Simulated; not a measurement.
The first iterations of a band of CH6Ge + H3N (12 atoms, charge 0, multiplicity 1).

Theory: RKS B3LYP-D4/def2-SVP.

| Quantity | Value |
| --- | --- |
| movable images | 5 |
| climbing image | yes |
| spring | 5.0 eV/Å² |
| optimiser | quadratic models (default) |
| start path | through a guess of the saddle point |
| force threshold | 0.05 eV/Å |
| iteration limit | 60 |
| end points | relaxed |

First end point:

```xyz
12
Properties=species:S:1:pos:R:3
Ge -0.184 0.305 0.159
C -0.209 0.373 2.123
H -1.242 0.453 2.492
H 0.243 -0.544 2.528
H 0.364 1.239 2.485
H 1.265 0.177 -0.358
H -0.801 1.591 -0.432
H -0.997 -0.905 -0.351
N 1.368 -2.916 1.090
H 0.629 -2.805 0.395
H 2.015 -2.139 0.947
H 0.934 -2.771 2.002
```

Last end point:

```xyz
12
Properties=species:S:1:pos:R:3
Ge 0.317 -0.626 -0.979
C -0.045 -0.074 3.289
H -1.133 0.077 3.315
H 0.273 -0.607 4.197
H 0.457 0.903 3.244
H 1.550 -0.052 -1.706
H -0.414 0.528 -0.239
H -0.661 -1.275 -1.980
N 0.935 -1.981 0.120
H 0.215 -2.469 0.651
H 1.672 -1.704 0.765
H 0.221 -0.663 2.401
```

| iteration | highest image above the first end (eV) | largest band force component (eV/Å) |
| --- | --- | --- |
| 1 | 4.518 | 10.104 |
| 2 | 2.881 | 4.237 |
| 3 | 2.837 | 4.415 |
| 4 | 2.383 | 1.003 |
| 5 | 2.496 | 1.182 |
| 6 | 2.462 | 1.199 |
| 7 | 2.465 | 0.883 |
| 8 | 2.535 | 0.680 |

Does the band converge within its limit, and where does its top end?

It converged. It ended after 25 iterations with the highest image 2.368 eV above the first end. Neighbouring images differ by up to 2.5 eV, so the band resolves the path poorly. A vibrational analysis at the climbing image gives one clearly imaginary mode, 988i cm⁻¹: a first-order saddle point. The orbitals stay closed-shell, which can raise the energy where a bond breaks towards radicals; this wasn't checked here.

Run time: 4.6 min on 2 threads of Arm Neoverse V2, with other jobs on the host, peak memory 0.23 GiB.
